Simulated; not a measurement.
Results of a calculation; reference values are marked as such.
Question: Coherent X-ray form factor from a spherical all-electron density. Level of theory: scalar-relativistic Kohn-Sham, PBE, spin-polarised, spherical densities, finite nucleus; Fermi nuclear charge, rms radius of each element as measured or else 0.836 A^(1/3) + 0.57 fm (a radial shooting solver on a logarithmic mesh with Libxc functionals).

sin(theta)/lambda (1/angstrom),f0 (electrons)
0.05,90.226
0.1,86.174
0.15,81.571
0.2,77.028
0.25,72.669
0.3,68.581
0.4,61.395
0.5,55.393
0.6,50.240
0.8,41.810
1,35.382
1.25,29.193
1.5,24.279
2,17.605

The species is in the configuration that NIST lists as its ground one. Which atom or ion scatters so?

Answer: Neutral uranium, [Rn] 5f3 6d1 7s2. Extrapolating in s^2 from the first two rows gives f0(0) = 91.6, near the electron count 92; among species with that count, the fall with angle is slower the higher Z, and the table is that of Z = 92; from so few rows the species is fixed only to a neighbour or two.

The run behind this needed 0.37 s on one thread (processor not recorded).
